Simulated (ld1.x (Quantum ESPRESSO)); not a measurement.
# Scattering properties, PAW potential for curium

| Quantity | Value |
| --- | --- |
| Element | Cm (Z = 96) |
| Generator | ld1.x (Quantum ESPRESSO) 7.5 |
| Type | PAW |
| Functional | LDA (PZ) |
| Relativity | scalar-relativistic |
| Frozen core | [Xe] 4f14 5d10 |
| Valence charge | 18 |
| Reference configuration | 5f7 6s2 6p6 6d1 7s2 7p0 |
| Partial waves | 6s (bound): rcut 1.70, rcutus 1.85 bohr; 7s (bound): rcut 1.70, rcutus 1.85 bohr; 6p (bound): rcut 2.20, rcutus 2.35 bohr; 7p (bound, empty): rcut 2.20, rcutus 2.35 bohr; 6d (bound): rcut 2.10, rcutus 2.30 bohr; 6d channel at 2.4 Ry: rcut 2.10, rcutus 2.30 bohr; 5f (bound): rcut 1.20, rcutus 1.40 bohr; 5f channel at -0.1 Ry: rcut 1.20, rcutus 1.40 bohr |
| Local potential | all-electron potential smoothed inside 2.05 bohr (lloc = -2) |
| Core correction | Bessel-smoothed model core inside 0.70 bohr |
| Augmentation charge | PSQ, radius 1.30 bohr |

The phase is arctan(r·u′/u) with u = r·R(r), unwrapped; energies in Ry, scanned from -6 to 5 Ry. A pole is an energy at which the radial function vanishes at the test radius. The pseudo phase is shifted by a multiple of π to meet the all-electron one at the reference energy, and phase errors are pseudo minus all-electron; the curves can meet again beyond the range given. Levels narrower than the energy grid can be missing from the lists of poles.

```json
{"channel": "s", "radius (bohr)": "2.56", "reference energy (Ry)": "-0.35", "poles, all-electron": "-3.99, 4.32", "poles, pseudo": "-3.99, 4.17", "unbroken range about the reference energy with phases within 0.05 rad": "the whole range", "phase error 1 Ry above the reference energy (rad)": "-0.003"}
{"channel": "p", "radius (bohr)": "2.56", "reference energy (Ry)": "-0.09", "poles, all-electron": "-1.40", "poles, pseudo": "-1.40", "unbroken range about the reference energy with phases within 0.05 rad": "below 1.9", "phase error 1 Ry above the reference energy (rad)": "+0.002"}
{"channel": "d", "radius (bohr)": "2.56", "reference energy (Ry)": "-0.16", "poles, all-electron": "1.63", "poles, pseudo": "1.63", "unbroken range about the reference energy with phases within 0.05 rad": "the whole range", "phase error 1 Ry above the reference energy (rad)": "-0.000"}
{"channel": "f", "radius (bohr)": "2.56", "reference energy (Ry)": "-0.51", "poles, all-electron": "-0.36", "poles, pseudo": "-0.36", "unbroken range about the reference energy with phases within 0.05 rad": "the whole range", "phase error 1 Ry above the reference energy (rad)": "-0.000"}
```

The ghost test of this file was not conclusive. Its overlap operator is not positive definite in a basis up to 400 Ry (lowest eigenvalue p -0.11), so the file is unfit for use: the generalised eigenproblem breaks down once the basis is large enough, and its test numbers describe a broken file.

Phases in the d channel:

```
E (Ry)  all-electron  pseudo
 -6.00         1.404   1.404
 -5.48         1.395   1.395
 -4.96         1.385   1.385
 -4.44         1.372   1.372
 -3.92         1.357   1.357
 -3.40         1.337   1.337
 -2.88         1.312   1.311
 -2.36         1.275   1.274
 -1.84         1.217   1.217
 -1.32         1.113   1.113
 -0.80         0.868   0.867
 -0.28         0.021   0.021
  0.24        -1.057  -1.057
  0.76        -1.385  -1.385
  1.28        -1.516  -1.516
  1.80        -1.593  -1.593
  2.32        -1.650  -1.650
  2.84        -1.703  -1.703
  3.36        -1.762  -1.762
  3.88        -1.841  -1.843
  4.40        -1.972  -1.980
  4.92        -2.259  -2.296
```

Time and hardware: the calculation behind this needed 6.5 s of wall time on one thread (processor not recorded).
